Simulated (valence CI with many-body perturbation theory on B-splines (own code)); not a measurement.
Forbidden lines of Md78+

Method: relativistic CI+MBPT: five valence electrons over a frozen Dirac-Fock core [Ar], a basis of 7 s, 7 p, 8 d, 6 f, 4 g, 1 h functions for each j, with the one-electron correlation potential Σ1, the two-electron term Σ2, the three-electron term Σ3, Breit, model QED; selected CI, second order for the rest (own B-spline code, finite nucleus).

No measured spectrum was set against this ion. As an estimate, large intervals hold to a few tenths of a per cent, small ones and those within an open d or f shell to about a per cent. Only levels of the ground parity were solved; by the run's estimate the other parity begins above the list, which can be wrong where configurations are misplaced.

Lines 1 to 14 of 14 in falling wavelength, among levels below 3013400 cm⁻¹, chosen from the decays that carry over 1 % of a level's rate. Wavelengths and rates use the calculated energies. Electric multipoles are in the length gauge, E1 and E2 with the static RPA response of the core. Weak lines are less certain than strong ones. Lines between different terms over intervals too small for the method are left out, as are lines whose strength nearly cancels. The highest levels of a list are the least certain.

Levels are named by their leading jj configuration (3d3/2^4 stands for four electrons in 3d with j = 3/2), which in mixed levels can hold well under half, so a name can repeat and another be missing. Letters in brackets count levels of one name in rising energy.

```tsv
λ vac (Å)	Upper	Lower	Type	A (s⁻¹)	Branch %
1225	(3d3/2^3 3d5/2^2) J=9/2	(3d3/2^3 3d5/2^2) J=7/2 [a]	M1	3.83e+03	4.4
1156	(3d3/2^3 3d5/2^2) J=9/2	(3d3/2^3 3d5/2^2) J=11/2	M1	4.17e+03	4.8
547.3	(3d3/2^3 3d5/2^2) J=1/2	(3d3/2^3 3d5/2^2) J=3/2 [a]	M1	8.95e+04	26.4
382.6	(3d3/2^3 3d5/2^2) J=5/2 [b]	(3d3/2^3 3d5/2^2) J=5/2 [a]	M1	8.94e+04	4.0
42.81	(3d3/2^3 3d5/2^2) J=5/2 [a]	(3d3/2^4 3d5/2) J=5/2	M1	3.52e+08	100.0
40.72	(3d3/2^3 3d5/2^2) J=7/2 [a]	(3d3/2^4 3d5/2) J=5/2	M1	1.44e+08	99.9
40.10	(3d3/2^3 3d5/2^2) J=3/2 [a]	(3d3/2^4 3d5/2) J=5/2	M1	3.02e+08	100.0
39.41	(3d3/2^3 3d5/2^2) J=9/2	(3d3/2^4 3d5/2) J=5/2	E2	7.86e+04	90.8
38.50	(3d3/2^3 3d5/2^2) J=5/2 [b]	(3d3/2^4 3d5/2) J=5/2	M1	1.86e+06	83.0
38.50	(3d3/2^3 3d5/2^2) J=5/2 [b]	(3d3/2^4 3d5/2) J=5/2	E2	2.86e+05	12.8
37.83	(3d3/2^3 3d5/2^2) J=7/2 [b]	(3d3/2^4 3d5/2) J=5/2	M1	9.44e+06	99.8
37.36	(3d3/2^3 3d5/2^2) J=1/2	(3d3/2^4 3d5/2) J=5/2	E2	2.50e+05	73.6
34.51	(3d3/2^3 3d5/2^2) J=3/2 [b]	(3d3/2^4 3d5/2) J=5/2	M1	1.28e+07	97.2
34.51	(3d3/2^3 3d5/2^2) J=3/2 [b]	(3d3/2^4 3d5/2) J=5/2	E2	1.66e+05	1.3
```

The calculation behind this took 72 s on one thread of Arm Neoverse V1. The host was shared, so the time is rough.
